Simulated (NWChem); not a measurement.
```tsv
	SMILES	formula	geometry optimised at
A	N1CC(C1)N	C3H8N2	B3LYP/6-31G* (spherical d)
B	[SiH3][AlH][F]	AlSiH4F	PBE0/def2-SVP
C	F[SiH](F)F	SiHF3	PBE0/def2-SVP
D	C1=CCOC1	C4H6O	PBE0/def2-SVP
```

Rank by static isotropic polarisability, lowest first, as NWChem gives it at PBE/6-31+G*. Flexible species stand in one conformer each, which need not be the lowest.

C (23.3 bohr³), D (49.6 bohr³), A (53.2 bohr³), B (55.7 bohr³)
